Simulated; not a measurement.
`CN[SiH2]NC` + `C=N` → `C=N[SiH2]NC` + CH₃NH₂  (ligand exchange at the Si–N bond)

Gas-phase electronic energies from the program, PBE0-D4/def2-TZVP geometries. CBS: MP2 limit from def2 TZ/QZ plus the TZ coupled-cluster correction, frozen cores. This one scheme is used for every species. Functionals use def2-TZVPP. B3LYP here is the variant with VWN-RPA as its local correlation; programs differ in this. Each species was taken in one conformer, which may not be the lowest.

`CN[SiH2]NC`:

Cartesian coordinates in Å:
```
C 0.352 2.020 1.292
N 0.463 1.116 0.170
Si -0.832 0.285 -0.578
N -0.266 -1.212 -1.176
C 0.353 -2.248 -0.381
H 1.183 1.889 1.993
H -0.570 1.807 1.838
H 0.321 3.077 0.999
H 1.326 1.205 -0.343
H -1.865 0.230 0.502
H -1.450 0.919 -1.781
H -0.616 -1.524 -2.068
H 0.782 -1.803 0.519
H 1.172 -2.733 -0.923
H -0.351 -3.028 -0.063
```

`C=N`:

Z-matrix (Å, degrees):
```
C
N 1 1.261
H 1 1.096 2 124.9
H 1 1.092 2 118.8 3 -180.0
H 2 1.021 1 111.0 3 -0.0
```

`C=N[SiH2]NC`:

Cartesian coordinates in Å:
```
C 2.364 0.675 0.262
N 1.684 -0.369 0.094
Si 0.147 -0.630 0.894
N -1.160 -0.827 -0.184
C -1.695 0.248 -0.993
H 3.318 0.812 -0.261
H 2.066 1.506 0.924
H -0.145 0.555 1.757
H 0.283 -1.883 1.675
H -1.319 -1.743 -0.571
H -1.590 1.194 -0.456
H -1.190 0.360 -1.960
H -2.763 0.102 -1.181
```

CH₃NH₂:

```xyz
7

C     0.512   -0.218    0.116
N    -0.649    0.624   -0.122
H     0.344   -1.298   -0.007
H     0.878   -0.051    1.132
H     1.316    0.074   -0.564
H    -1.403    0.377    0.506
H    -0.998    0.492   -1.062
```

(1) Is it downhill or uphill in electronic energy at CCSD(T)/CBS, and by how much? (Estimate.)

(2) What do these levels give: r2SCAN-D4, B3LYP-D4, B2PLYP, PBE, r2SCAN, PBE0, B3LYP, SCS-MP2/def2-TZVPP, CCSD(T)/def2-TZVPP, MP2/def2-QZVPP, SCS-MP2/def2-QZVPP, HF/CBS(def2)? (Best estimate.)

Largest T1 diagnostic among the species: 0.012.

Answers

(1) The calculation gave: Uphill: ΔE = +0.17 eV.

(2) Computed: r2SCAN-D4 0.15, B3LYP-D4 0.15, B2PLYP 0.14, PBE 0.14, r2SCAN 0.15, PBE0 0.15, B3LYP 0.13, SCS-MP2/def2-TZVPP 0.16, CCSD(T)/def2-TZVPP 0.18, MP2/def2-QZVPP 0.15, SCS-MP2/def2-QZVPP 0.15, HF/CBS(def2) 0.12 eV.

In def2-TZVPP, CCSD(T) changes the Hartree–Fock value by +0.05 eV (the triples alone add −0.00 eV) and MP2 changes it by +0.03 eV.

Wall times of runs on species here (5 to 15 atoms): PBE0-D4/def2-TZVPP single point (4 runs), 0.8 to 4.3 s each on 2 to 4 threads; B3LYP-D4/def2-TZVPP single point (4 runs), 0.95 to 7 s each on 2 to 4 threads; PBE0-D4/def2-TZVP vibrational analysis (2 runs), 11 to 25 s each on 2 threads; CCSD(T)/def2-QZVPP single point, 21 s on 2 threads; PBE0-D4/def2-TZVP relaxation (4 runs), 4.4 to 44 s each on 2 to 4 threads; CCSD(T)/def2-TZVPP single point (4 runs), 2.5 s to 19 min each on 2 to 4 threads. They ran on Arm Neoverse V1 or Arm Neoverse V2 (where recorded). Some hosts were shared, so the times are rough. The program was a development build.
